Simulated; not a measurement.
`FCOC(F)(F)F`, relaxed with RKS PBE-D4/def2-SVP from a rough embedded geometry. The force threshold is 0.03 eV/Å; the program also tests the step.

Charge 0, multiplicity 1.

Start:

```xyz
9

F    -1.511    0.892    0.206
C    -0.229    0.964    0.627
O     0.604    0.495   -0.406
C     0.337   -0.808   -0.636
F     0.479   -1.542    0.481
F    -0.821   -1.050   -1.179
F     1.286   -1.313   -1.518
H    -0.016    1.987    0.875
H    -0.129    0.374    1.550
```

Problem. How much energy does the relaxation release, and in how many steps? (Estimate.)

Solution. The calculation gave: 0.33 eV, in 10 steps.

Problem. Which bonds change most? (An estimate is asked.)

Solution. Computed: C4–F7 from 1.390 to 1.333 Å; C4–F6 from 1.302 to 1.348 Å; C2–H8 from 1.074 to 1.109 Å; O3–C4 from 1.350 to 1.365 Å.

Problem. Give the relaxed structure. (An estimate is asked.)

Solution. The program gave:
```xyz
9

F    -1.561    1.282    0.148
C    -0.316    0.988    0.624
O     0.506    0.462   -0.396
C     0.413   -0.879   -0.635
F     0.750   -1.606    0.459
F    -0.830   -1.257   -0.991
F     1.260   -1.173   -1.622
H     0.185    1.922    0.950
H    -0.407    0.263    1.462
```
